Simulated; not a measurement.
All-electron atom: neutral protactinium in [Rn] 5f2 6d1 7s2.

Method: Dirac Kohn-Sham, exchange-only PBE, spin-unpolarised, spherical densities, finite nucleus; open shells fill j = l - 1/2 first; Fermi nuclear charge, rms radius 5.6995 fm; computed with a radial shooting solver on a logarithmic mesh with Libxc functionals.

Energy parts (Ry):
part                    energy
total              -54561.6432
kinetic             66359.6504
electron-nucleus  -140396.7250
Hartree             20401.8672
exchange             -926.4357

Orbitals (lengths in bohr, moments of r in powers of bohr; r(max) is where P^2 peaks):
orbital	occ.	eigenvalue (Ry)	<r^2>	<1/r>	r(max)	<r>
1s1/2	2	-8278.084	0.0002703	120.1	0.008290	0.01388
2s1/2	2	-1539.647	0.003988	30.30	0.04938	0.05750
2p1/2	2	-1485.540	0.002751	30.28	0.03532	0.04660
2p3/2	4	-1219.100	0.003918	22.50	0.04413	0.05669
3s1/2	2	-387.0450	0.02579	11.04	0.1393	0.1497
3p1/2	2	-362.1302	0.02317	10.96	0.1290	0.1406
3p3/2	4	-300.9264	0.02931	8.902	0.1465	0.1588
3d3/2	4	-260.7704	0.02203	8.806	0.1128	0.1370
3d5/2	6	-248.2759	0.02367	8.386	0.1174	0.1424
4s1/2	2	-97.74783	0.1200	4.730	0.3103	0.3258
4p1/2	2	-86.50034	0.1198	4.623	0.3062	0.3243
4p3/2	4	-70.63535	0.1477	3.916	0.3404	0.3605
4d3/2	4	-52.52888	0.1477	3.735	0.3284	0.3579
4d5/2	6	-49.60144	0.1566	3.587	0.3383	0.3689
4f5/2	6	-25.82741	0.1519	3.315	0.2887	0.3597
4f7/2	8	-25.07286	0.1564	3.260	0.2930	0.3652
5s1/2	2	-21.41654	0.5217	2.088	0.6476	0.6831
5p1/2	2	-17.08439	0.5690	1.977	0.6672	0.7118
5p3/2	4	-13.39286	0.7025	1.716	0.7391	0.7911
5d3/2	4	-7.03092	0.9041	1.491	0.8028	0.8919
5d5/2	6	-6.48688	0.9630	1.436	0.8267	0.9205
5f5/2	2	-0.10817	3.479	0.8519	1.107	1.627
5f7/2	0	-0.05825	3.979	0.8205	1.131	1.714
6s1/2	2	-3.24737	2.566	0.8771	1.388	1.515
6p1/2	2	-2.01212	3.257	0.7732	1.518	1.701
6p3/2	4	-1.41703	4.264	0.6636	1.714	1.944
6d3/2	1	-0.13571	13.92	0.3908	2.439	3.375
6d5/2	0	-0.10454	16.60	0.3619	2.579	3.665
7s1/2	2	-0.25614	20.82	0.2951	3.592	4.273
7p1/2	0	-0.08335	43.16	0.2067	4.757	6.086
7p3/2	0	-0.05333	61.88	0.1704	5.827	7.300

The highest occupied level is 5f5/2 at -1.472 eV. The electron density at the nucleus is 5.723e+06 e/bohr^3. Summed over all electrons, <r^2> = 110.8 bohr^2, which gives a Langevin (diamagnetic) susceptibility term of -87.8 x 10^-6 cm^3/mol.

Run on one thread of a shared host, so times are rough (Arm Neoverse N1): 0.3 s of CPU time, 0.3 s wall, 15 iterations on 2440 mesh points.
